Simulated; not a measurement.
[RuCp(CO)2]- (C7H5O2Ru⁻) was relaxed with r2SCAN-D4 (def2-SVPD) in these states: charge -1 singlet, charge -1 triplet. The geometries follow in no particular order.

In the def2 sets Ru takes a core potential; there is no spin–orbit coupling.

A:

| atom | x (Å) | y (Å) | z (Å) |
| --- | --- | --- | --- |
| Ru1 | -0.724 | 0.757 | -0.159 |
| C2 | -0.018 | -1.705 | -0.115 |
| C3 | -0.266 | -1.311 | 1.223 |
| C4 | 0.701 | -0.317 | 1.584 |
| C5 | 1.521 | -0.080 | 0.451 |
| C6 | 1.049 | -0.900 | -0.619 |
| H7 | -0.622 | -2.398 | -0.698 |
| H8 | -1.043 | -1.712 | 1.875 |
| H9 | 0.788 | 0.174 | 2.553 |
| H10 | 2.326 | 0.651 | 0.385 |
| H11 | 1.470 | -0.949 | -1.622 |
| C12 | -1.953 | 0.672 | -1.531 |
| O13 | -2.690 | 0.873 | -2.437 |
| C14 | -0.304 | 2.549 | -0.296 |
| O15 | -0.236 | 3.695 | -0.592 |

B:

```xyz
15

Ru    0.428   -0.659    0.306
C    -1.530    0.149   -0.533
C    -0.522    0.386   -1.530
C     0.430    1.280   -0.964
C     0.004    1.607    0.369
C    -1.220    0.922    0.636
H    -2.397   -0.501   -0.651
H    -0.491   -0.039   -2.531
H     1.333    1.644   -1.453
H     0.531    2.263    1.061
H    -1.812    0.987    1.546
C     0.120   -2.442    0.525
O    -0.100   -3.594    0.661
C     2.078   -0.925    1.041
O     3.148   -1.078    1.517
```

Q: Judge from the bond lengths which geometry belongs to which state (an estimate).

A: A is the charge -1 triplet (Ru1–C2 2.562 Å, Ru1–C3 2.529 Å, Ru1–C4 2.495 Å); B is the charge -1 singlet (Ru1–C2 2.278 Å, Ru1–C3 2.316 Å, Ru1–C4 2.318 Å).

At r2SCAN-D4/def2-SVPD the highest occupied level of the charge -1 triplet lies above zero (up to 1.21 eV). The electron is either unbound and held by the finite basis, or the level is raised by self-interaction error.

Time and hardware: of two timed runs behind this (r2SCAN-D4/def2-SVPD relaxation; inputs of 15 atoms), the shorter took 59 s of wall time and the longer 2.9 min, on 4 threads of Arm Neoverse V1. Launch command: `dft run in.yaml --threads 4 --pin off --events-out ev --progress --plain --max-ram 8704MiB`. The hosts were shared with other jobs. The program was a development build.
